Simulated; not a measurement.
The numbers below are computed, except where a source is named.
No3+, configuration [Rn] 5f12 6d1 (not the ground configuration). Code: a radial shooting solver on a logarithmic mesh with Libxc functionals. Model: non-relativistic Kohn-Sham, TPSS, spin-polarised, spherical densities, point nucleus; open shells are filled with parallel spins first (spin-orbit coupling, left out, can overturn this in heavy ions); meta-GGA in the generalised Kohn-Sham scheme; relativity is left out, which matters for an element this heavy.

Unscreened Slater integrals over Kohn-Sham orbitals (cm^-1). They are taken over the spin-up orbitals. Empty in this configuration: 7s.

\begin{tabular}{lr}
integral & value \\ \hline
F0(6d,6d) & 93864 \\
F2(6d,6d) & 50618 \\
F4(6d,6d) & 33988 \\
F0(6d,5f) & 116630 \\
F2(6d,5f) & 34694 \\
F4(6d,5f) & 17370 \\
G1(6d,5f) & 13808 \\
G3(6d,5f) & 11718 \\
G5(6d,5f) & 9230.7 \\
F0(6d,6p) & 105630 \\
F2(6d,6p) & 53888 \\
G1(6d,6p) & 63831 \\
G3(6d,6p) & 40078 \\
F0(6d,6s) & 108750 \\
G2(6d,6s) & 44047 \\
F0(6d,7s) & 69410 \\
G2(6d,7s) & 15708 \\
F0(5f,5f) & 216490 \\
F2(5f,5f) & 109130 \\
F4(5f,5f) & 72002 \\
F6(5f,5f) & 53178 \\
F0(5f,6p) & 147880 \\
F2(5f,6p) & 57036 \\
G2(5f,6p) & 27623 \\
G4(5f,6p) & 21764 \\
F0(5f,6s) & 159830 \\
G3(5f,6s) & 31056 \\
F0(5f,7s) & 77049 \\
G3(5f,7s) & 3298.5 \\
F0(6p,6p) & 125100 \\
F2(6p,6p) & 68974 \\
F0(6p,6s) & 131060 \\
G1(6p,6s) & 90934 \\
F0(6p,7s) & 72953 \\
G1(6p,7s) & 5820.2 \\
F0(6s,6s) & 138260 \\
F0(6s,7s) & 73902 \\
G0(6s,7s) & 3589.2 \\
F0(7s,7s) & 59971 \\
\end{tabular}

Derived for the open shells (J is the average intra-shell exchange parameter used in DFT+U). 5f: F4/F2 = 0.660, F6/F2 = 0.487, J = (286 F2 + 195 F4 + 250 F6)/6435 = 9098 cm^-1. 6d: Racah B = F2/49 - 5 F4/441 = 647.7 cm^-1, C = 35 F4/441 = 2697 cm^-1, C/B = 4.16, F4/F2 = 0.671, J = (F2 + F4)/14 = 6043 cm^-1.

Time and hardware: the run behind this took 0.43 s of wall time on one thread (processor not recorded).
